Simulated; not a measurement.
`CC[SiH2]P` + acetylene → `C#C[SiH2]P` + ethane  (formal exchange of groups at the Si–C bond)

Calculated with an electronic-structure code (gas phase, PBE0-D4/def2-TZVP geometries, no zero-point term in ΔE). CCSD(T)/CBS adds triple-zeta CCSD(T) − MP2 to the extrapolated MP2 energy (def2 sets, frozen cores). This one scheme is used for every species. Functionals use def2-TZVPP. Each species was taken in one conformer, which may not be the lowest.

| species | B97M-V energy (Eh) |
| --- | --- |
| `CC[SiH2]P` | -712.37273 |
| `C#C` | -77.35942 |
| `C#C[SiH2]P` | -709.89509 |
| `CC` | -79.85661 |

Question: Work out ΔE.

Answer: ΔE = (-709.89509) + (-79.85661) − (-712.37273) − (-77.35942) = -0.01955 Eh = -0.53 eV. CCSD(T)/CBS gives -0.46 eV.

Question: What do rigid-rotor, harmonic-oscillator terms from PBE0-D4/def2-TZVP frequencies (298.15 K, 1 bar) make of the CCSD(T)/CBS value? (Estimate.)

Answer: Computed: ΔZPE = +0.04 eV, ΔH = -0.43 eV, ΔS = 8 J/(mol·K), ΔG = -0.45 eV.

Largest T1 diagnostic among the species: 0.014.

The D4 term adds +0.06 eV with B3LYP and +0.04 eV with PBE0; it sums over pairs of atoms, weighted by their polarisabilities, and B3LYP, whose exchange is more repulsive, gets the larger term. Leaving LDA and LC-ωPBE aside and taking each functional with its dispersion term where it has one, the values, not all of them listed here, spread over 0.09 eV, from B2PLYP to ωB97M-V. LDA lies +0.09 eV from PBE without D4.

B3LYP here is the variant with VWN-RPA as its local correlation; programs differ in this.

Wall times of runs on species here (4 to 13 atoms): PBE0-D4/def2-TZVPP single point (4 runs), 0.4 to 4.2 s each; B97M-V/def2-TZVPP single point (4 runs), 0.85 to 15 s each; PBE0-D4/def2-TZVP relaxation (4 runs), 2.4 to 33 s each; PBE0-D4/def2-TZVP vibrational analysis (4 runs), 6 s to 2.8 min each. They ran on 2 to 4 threads of Arm Neoverse V1 (where recorded). Some hosts were shared, and the program was a development build.
